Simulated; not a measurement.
An input meant for PbSe2⁺ (charge 1, doublet).

```yaml
crystal:
  periodic: [false, false, false]
  atoms:
    - {symbol: Pb, position_ang: [0.645178, -0.961910, 0.209282]}
    - {symbol: Se, position_ang: [0.595178, -1.261910, 0.209282]}
    - {symbol: Se, position_ang: [-1.326770, -0.042025, 0.478088]}
basis:
  gaussian: {orbitals: def2-TZVP}
total_charge: 1
magnetization: {spin_polarized: true, initial_magnetization: 1}
hamiltonian: {xc: {name: wB97}}
```

```sh
$ dft run in.yaml --threads 4 --pin off --events-out ev --progress --plain --max-ram 3916MiB
```

Shortened log:

```
Functional definition: wB97
1156 factors; their error is unknown
305 factors; integrals over basis functions are off by at most 3.8e-5 eV
mean field evaluation 1: about -121292.6539 eV, gradient 1.2e2 eV
mean field evaluation 2: about -121167.8113 eV, gradient 1.9e2 eV
mean field evaluation 4: about -121314.4343 eV, gradient 1.1e1 eV
mean field evaluation 8: about -121315.3155 eV, gradient 1.0e0 eV
mean field evaluation 16: about -121314.9060 eV, gradient 5.3e-2 eV
mean field evaluation 32: about -121314.9065 eV, gradient 2.6e-3 eV
mean field evaluation 64: about -121314.6165 eV, gradient 3.0e0 eV
a density is far from that of the atoms, so the factors are made again for it
1255 factors; integrals over basis functions are off by at most 3.2e-4 eV
319 factors; integrals over basis functions are off by at most 3.2e-5 eV
mean field -121314.90573890 eV, -4458.2405557080 hartree, gradient 5.4e-6 eV, S^2 0.799119; 0 other end points of the search recorded, 0 dependent functions left out
reference -121314.90572509 eV, -4458.2405552007 hartree; 45, 44 occupied and 101, 102 virtual orbitals, 1255 factors
Total energy: -121314.90572509 eV, -4458.2405552007 hartree
```

In this input one atom was put on top of another. The calculation finished and met its thresholds. The result belongs to that input, not to the species as meant.

In the def2 sets Pb takes a core potential; there is no spin–orbit coupling.

The calculation behind this (3 atoms in its input) took 51 s (wall time) on 4 threads of Arm Neoverse V2. The host was shared, so the time is rough. The program was a development build.
